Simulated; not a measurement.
Species: the phosphorus ion P+. Configuration: [He] 2s2 2p4 3s2 3p2 4p2 (not the ground configuration).

All-electron calculation, non-relativistic Kohn-Sham, r2SCAN, spin-polarised, spherical densities, point nucleus; open shells are filled with parallel spins first; meta-GGA in the generalised Kohn-Sham scheme. Program: a radial shooting solver on a logarithmic mesh with Libxc functionals.

Energy parts (hartree):
total: -329.24254
kinetic: 328.86005
electron-nucleus: -760.56202
Hartree: 123.11360
exchange-correlation: -20.65416

Orbitals (lengths in bohr, moments of r in powers of bohr; <r^-3> diverges for s and p1/2):
orbital,occ.,eigenvalue (hartree),<r^-3>
1s up,1,-80.39670,-
1s down,1,-80.16591,-
2s up,1,-9.12987,-
2s down,1,-8.74687,-
2p up,3,-7.43601,72.72
2p down,1,-6.96629,70.32
3s up,1,-1.60395,-
3s down,1,-1.42367,-
3p up,2,-1.17228,8.771
3p down,0,-0.99868,8.130
4p up,2,-0.28217,1.163

The highest occupied level is 4p up at -7.678 eV. The configuration is held as typed, so some empty levels lie below it. Virial ratio -V/T = 2.00116. The density falls to 0.001 e/bohr^3 at r = 5.46 bohr. Spin moment in Bohr magnetons: 6. The electron density at the nucleus is 2217 e/bohr^3. The spin density at the nucleus is 0.294 e/bohr^3 (1s -4.059, 2s 3.385, 3s 0.968), a Fermi contact field of 15.4 T. Summed over all electrons, <r^2> = 56.74 bohr^2, which gives a Langevin (diamagnetic) susceptibility term of -44.9 x 10^-6 cm^3/mol.

Timing: the run behind this took 0.14 s of wall time on one thread (processor not recorded).
